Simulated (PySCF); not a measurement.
Al2Br4Cl2, charge +1, doublet, at a GFN2-xTB geometry of the parent state (such geometries of metal compounds can be far from the true shape) (a state made from the parent by changing its charge; the spin is typed, not shown lowest).

Here is a job for PySCF.
```python
from pyscf import gto, scf, dft

mol = gto.M(
    atom='''
Al    1.575955    0.005173    0.008048
Al   -1.575955   -0.005173   -0.008048
Cl   -0.005018    1.560101   -0.020192
Br    2.609330   -0.000764    2.001339
Br    2.629573    0.017962   -1.974586
Cl    0.005018   -1.560101    0.020192
Br   -2.629798    0.052145    1.973678
Br   -2.609105   -0.069343   -2.000432
''',
    basis='3-21g',
    charge=1,
    spin=1,
    verbose=4,
)

mf = dft.UKS(mol)
mf.xc = 'pbe0'
mf = mf.density_fit(auxbasis='def2-universal-jkfit')
mf.kernel()
```

Q: What does this run give for the Mulliken (on the basis functions themselves) charges in atom order, total energy, nuclear repulsion energy, <S^2>?

A: 
```yaml
Mulliken (on the basis functions themselves) charges in atom order: Al1 0.78, Al2 0.78, Cl3 -0.29, Br4 0.00, Br5 0.00, Cl6 -0.29, Br7 0.00, Br8 0.00
total_energy: -11643.5430 Eh
nuclear_repulsion_energy: 2387.4313 Eh
"<S^2>": 0.753
```

These values belong to the state on which the SCF converged, which isn't shown to be the lowest.

Q: Roughly what does it cost on one core?

A: around 50 core-seconds (rough).
